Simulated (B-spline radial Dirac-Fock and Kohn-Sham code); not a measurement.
**Subshell cross sections of Sg, photon energy 600 eV**

System: the Sg atom, configuration [Rn] 5f14 6d4 7s2 (predicted ground configuration).

Calculated with an atomic code on a B-spline grid, using Dirac-Hartree-Slater photoionisation with all multipoles and Dirac-Fock thresholds. The asymmetry parameter β is from the dipole term alone. Kinetic energies are from the vacuum level. Open shells are spread statistically over j, without multiplet splitting.

| subshell | electrons | binding (eV) | kinetic (eV) | σ (kb) | β |
| --- | --- | --- | --- | --- | --- |
| 5p1/2 | 2 | 510.0 | 90.02 | 49.7 | 1.26 |
| 5p3/2 | 4 | 367.9 | 232.1 | 147 | -0.34 |
| 5d3/2 | 4 | 224.0 | 376.0 | 92.0 | -0.73 |
| 5d5/2 | 6 | 202.9 | 397.1 | 172 | -0.06 |
| 5f5/2 | 6 | 36.54 | 563.5 | 233 | 0.30 |
| 5f7/2 | 8 | 32.93 | 567.1 | 316 | 0.39 |
| 6s | 2 | 100.7 | 499.3 | 11.0 | 0.26 |
| 6p1/2 | 2 | 66.79 | 533.2 | 7.67 | 0.05 |
| 6p3/2 | 4 | 40.82 | 559.2 | 28.3 | 0.25 |
| 6d3/2 | 1.6 | 6.96 | 593.0 | 3.90 | -0.26 |
| 6d5/2 | 2.4 | 5.86 | 594.1 | 6.18 | 0.41 |
| 7s | 2 | 8.15 | 591.9 | 1.30 | 0.40 |

Branching ratios of the spin-orbit partners (statistical value in brackets): 5p 2.95 (2.00), 5d 1.86 (1.50), 5f 1.35 (1.33), 6p 3.70 (2.00), 6d 1.59 (1.50).
